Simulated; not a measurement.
Species: the seaborgium ion Sg4+. Configuration: [Rn] 5f14 6d2 (the NIST ground configuration).

Calculated with a radial shooting solver on a logarithmic mesh with Libxc functionals: Dirac Kohn-Sham, BLYP, spin-unpolarised, spherical densities, finite nucleus; open shells are shared between the two j in proportion to 2j + 1; Fermi nuclear charge, rms radius 5.97 fm (estimated from 0.836 A^(1/3) + 0.57 fm).

Energy parts (eV):
part                       energy
total                 -1108701.63
kinetic                1495479.51
electron-nucleus      -2985764.38
Hartree                 398705.18
exchange-correlation    -17121.95

Orbitals (lengths in bohr, moments of r in powers of bohr; r(max) is where P^2 peaks):
orbital	occ.	eigenvalue (eV)	r(max)	<r>
1s1/2	2	-165169.0	0.006081	0.01088
2s1/2	2	-32715.07	0.03845	0.04470
2p1/2	2	-31785.59	0.02596	0.03522
2p3/2	4	-23813.13	0.03692	0.04757
3s1/2	2	-8649.405	0.1098	0.1176
3p1/2	2	-8204.372	0.1004	0.1092
3p3/2	4	-6301.337	0.1218	0.1313
3d3/2	4	-5603.114	0.09253	0.1122
3d5/2	6	-5256.172	0.09792	0.1184
4s1/2	2	-2414.112	0.2431	0.2528
4p1/2	2	-2201.124	0.2377	0.2488
4p3/2	4	-1671.254	0.2774	0.2898
4d3/2	4	-1337.581	0.2635	0.2820
4d5/2	6	-1247.269	0.2741	0.2934
4f5/2	6	-807.9100	0.2262	0.2738
4f7/2	8	-781.9952	0.2307	0.2791
5s1/2	2	-615.5006	0.4888	0.5066
5p1/2	2	-523.7156	0.4957	0.5179
5p3/2	4	-379.1193	0.5726	0.6017
5d3/2	4	-245.1423	0.5983	0.6468
5d5/2	6	-224.1343	0.6213	0.6739
6s1/2	2	-130.2092	1.000	1.080
6p1/2	2	-100.2923	1.066	1.174
6p3/2	4	-74.5373	1.269	1.412
5f5/2	6	-71.7001	0.6975	0.8484
5f7/2	8	-67.9756	0.7120	0.8713
6d3/2	0.8	-41.3427	1.582	1.847
7s1/2	0	-39.5230	2.270	2.453
6d5/2	1.2	-39.2443	1.662	1.937
7p1/2	0	-32.0424	2.559	2.768
7p3/2	0	-27.4416	2.997	3.179

The highest occupied level is 6d5/2 at -39.244 eV. The configuration is held as typed, so some empty levels lie below it. For comparison, the ionisation energy in NIST's Atomic Spectra Database is 47.2 eV (semi-empirical). In exact Kohn-Sham theory the highest level is minus the ionisation energy, but local and semilocal functionals leave it too shallow, through self-interaction and a potential that decays too fast; potentials with the right tail come closer. The density falls to 0.001 e/bohr^3 at r = 3.39 bohr.

Beside tabulated values, note that spin-unpolarised runs miss the spin-polarisation part of the exchange energy of open shells.

Timing: the run behind this took 0.15 s of wall time on one thread (processor not recorded).
